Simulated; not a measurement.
Cf10+, 88 electrons, occupied as [Hg] 5f4 6p4 (not the ground configuration).

Calculated with a radial shooting solver on a logarithmic mesh with Libxc functionals: scalar-relativistic Kohn-Sham, LDA (Slater exchange, Perdew-Wang correlation), spin-polarised, spherical densities, finite nucleus; open shells are filled with parallel spins first (spin-orbit coupling, left out, can overturn this in heavy ions); Fermi nuclear charge, rms radius 5.84 fm (estimated from 0.836 A^(1/3) + 0.57 fm).

Energy parts (Ry):
part                        energy
total                  -65741.6360
kinetic                 79453.2422
electron-nucleus      -167321.3156
Hartree                 23141.2096
exchange-correlation    -1014.7722

Orbitals (lengths in bohr, moments of r in powers of bohr; <r^-3> diverges for s and p1/2; r(max) is where P^2 peaks):
| orbital | occ. | eigenvalue (Ry) | r(max) | <r^-3> |
|---|---|---|---|---|
| 1s up | 1 | -9963.484 | 0.007219 | - |
| 1s down | 1 | -9963.473 | 0.007219 | - |
| 2s up | 1 | -1920.023 | 0.04373 | - |
| 2s down | 1 | -1920.013 | 0.04373 | - |
| 2p up | 3 | -1560.853 | 0.03807 | 62400 |
| 2p down | 3 | -1560.841 | 0.03807 | 62400 |
| 3s up | 1 | -504.0092 | 0.1243 | - |
| 3s down | 1 | -503.9490 | 0.1243 | - |
| 3p up | 3 | -405.7472 | 0.1287 | 15520 |
| 3p down | 3 | -405.6842 | 0.1287 | 15520 |
| 3d up | 5 | -328.3678 | 0.1055 | 1622 |
| 3d down | 5 | -328.3153 | 0.1055 | 1622 |
| 4s up | 1 | -142.2788 | 0.2758 | - |
| 4s down | 1 | -142.2296 | 0.2758 | - |
| 4p up | 3 | -110.2300 | 0.2978 | 4226 |
| 4p down | 3 | -110.1825 | 0.2979 | 4226 |
| 4d up | 5 | -80.79327 | 0.3003 | 407.8 |
| 4d down | 5 | -80.74110 | 0.3003 | 407.9 |
| 4f up | 7 | -50.65758 | 0.2571 | 93.66 |
| 4f down | 7 | -50.59005 | 0.2572 | 93.69 |
| 5s up | 1 | -42.08981 | 0.5624 | - |
| 5s down | 1 | -41.89900 | 0.5618 | - |
| 5p up | 3 | -31.74788 | 0.6273 | 1100 |
| 5p down | 3 | -31.51949 | 0.6264 | 1106 |
| 5d up | 5 | -21.58407 | 0.6973 | 91.49 |
| 5d down | 5 | -21.32169 | 0.6958 | 92.23 |
| 5f up | 4 | -11.92858 | 0.8183 | 14.15 |
| 5f down | 0 | -11.63307 | 0.8148 | 14.29 |
| 6s up | 1 | -15.14854 | 1.127 | - |
| 6s down | 1 | -14.83861 | 1.127 | - |
| 6p up | 3 | -12.02360 | 1.297 | 271.6 |
| 6p down | 1 | -11.74172 | 1.300 | 266.4 |

The highest occupied level is 6p down at -159.75 eV. Summed over all electrons, <r^2> = 29.48 bohr^2, which gives a Langevin (diamagnetic) susceptibility term of -23.3 x 10^-6 cm^3/mol.

The run behind this took 0.44 s on one thread (processor not recorded).
